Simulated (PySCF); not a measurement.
C2H7NSi.
Structure used (PBE0-D3(BJ)/def2-SVP), in Å, numbered top down from 1:
```xyz
11
C2H7NSi angstrom
C     -2.0051   -0.0972    0.2665
N     -0.6013   -0.0368    0.5552
C      0.2288    0.0185   -0.4035
Si     2.0758    0.0798    0.0122
H     -2.4308   -1.0050    0.7244
H     -2.5114    0.7555    0.7482
H     -2.2418   -0.0934   -0.8169
H     -0.1205    0.0215   -1.4630
H      2.5056   -1.2226    0.6040
H      2.3447    1.1769    0.9869
H      2.8649    0.3225   -1.2349
```

The closed-shell ground state was solved at several levels (PySCF, density fitting, gas phase, non-relativistic).

```json
{"level": "PBE0/def2-SVPD", "basis functions": "140", "total energy (Eh)": "-424.1599", "HOMO (eV)": "-7.21", "LUMO (eV)": "-1.05", "gap (eV)": "6.16", "dipole (D)": "1.53"}
{"level": "PBE0/pcSseg-1", "basis functions": "110", "total energy (Eh)": "-424.3133", "HOMO (eV)": "-7.17", "LUMO (eV)": "-0.91", "gap (eV)": "6.26", "dipole (D)": "1.55"}
```

**Question.** Estimate the row for KT2/pcSseg-2, a basis of 249 functions; the other rows only guide the guess.

**Answer.** Total energy -429.4992 Eh, HOMO -5.99 eV, LUMO -2.04 eV, gap 3.95 eV, dipole 1.39 D.

**Question.** Over all these levels, which gives the widest orbital gap and which the narrowest?

**Answer.** PBE0/pcSseg-1 (global hybrid, 25 % exact exchange) has the widest, 6.26 eV, and KT2/pcSseg-2 (GGA) the narrowest, 3.95 eV. Functional and basis both differ between the two, so the spread mixes both effects.

**Question.** How far do the dipole and the HOMO energy spread over the levels?

**Answer.** The dipole runs from 1.39 to 1.55 D (mean 1.49 D) and the HOMO from -7.21 to -5.99 eV.

Wall-clock times with 11 atoms in the input: PBE0/pcSseg-1 NMR shielding, 6.2 s; TDDFT PBE0/def2-SVPD, 18 s; KT2/pcSseg-2 NMR shielding, 30 s. They ran on one thread of Arm Neoverse V1. Each time covers all that its run computed. The hosts were shared, so the times are rough.
